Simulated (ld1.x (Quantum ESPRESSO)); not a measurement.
**Scattering properties, RRKJ potential for Fe (Z = 26)**

iron (Fe), norm-conserving RRKJ (Kleinman–Bylander form), made with ld1.x (Quantum ESPRESSO) 7.5 (LDA (PZ), scalar-relativistic). Core [Ne], reference 3s2 3p6 3d6 4s1.75 4p0.25. Waves: 3s (bound): rc 1.15 bohr; 3p (bound): rc 1.15 bohr; 3d (bound): rc 1.50 bohr. Local part: the d channel. Core correction: Bessel-smoothed model core inside 0.65 bohr.

Occupied shells without a wave of their own: 4p, 4s. They enter only through the test configuration that unscreens the potential, and ld1.x also counts them in the model core charge.

The phase is arctan(r·u′/u) with u = r·R(r), unwrapped; energies in Ry, scanned from -9 to 5 Ry. A pole is an energy at which the radial function vanishes at the test radius. The pseudo phase is shifted by a multiple of π to meet the all-electron one at the reference energy, and phase errors are pseudo minus all-electron; the curves can meet again beyond the range given. Levels narrower than the energy grid can be missing from the lists of poles.

| channel | radius (bohr) | reference energy (Ry) | poles, all-electron | poles, pseudo | unbroken range about the reference energy with phases within 0.05 rad | phase error 1 Ry above the reference energy (rad) |
| --- | --- | --- | --- | --- | --- | --- |
| s | 1.65 | -6.91 | -6.56 | -6.56, 4.26 | below 0.5 | +0.003 |
| p | 1.65 | -4.44 | -3.94 | -3.93 | below 0.6 | +0.005 |
| d | 1.65 | -0.60 | 0.32 | 0.38 | below 2.2 | +0.014 |

ld1.x takes every shell without a wave as core, so the model core holds the 4p, 4s electrons as well and exchange and correlation see them twice. This cancels in the reference configuration, but the file is broken for other ones, and its errors say nothing about a proper core correction.

Phases in the d channel:

```csv
E (Ry),all-electron,pseudo
-9.00,1.368,1.369
-8.52,1.362,1.364
-8.04,1.355,1.358
-7.56,1.348,1.351
-7.08,1.341,1.343
-6.60,1.332,1.335
-6.12,1.322,1.325
-5.64,1.310,1.314
-5.16,1.297,1.301
-4.68,1.281,1.286
-4.20,1.262,1.268
-3.72,1.237,1.244
-3.24,1.205,1.213
-2.76,1.159,1.169
-2.28,1.087,1.099
-1.80,0.956,0.971
-1.32,0.632,0.652
-0.84,-0.360,-0.353
-0.36,-1.227,-1.224
0.12,-1.507,-1.497
0.60,-1.635,-1.618
1.08,-1.715,-1.692
1.56,-1.778,-1.746
2.04,-1.836,-1.792
2.52,-1.897,-1.836
3.00,-1.967,-1.882
3.48,-2.056,-1.933
3.96,-2.178,-1.994
4.44,-2.361,-2.071
4.92,-2.646,-2.172
```

Time and hardware: the run behind this took 1.9 s (wall time) on one thread (processor not recorded).
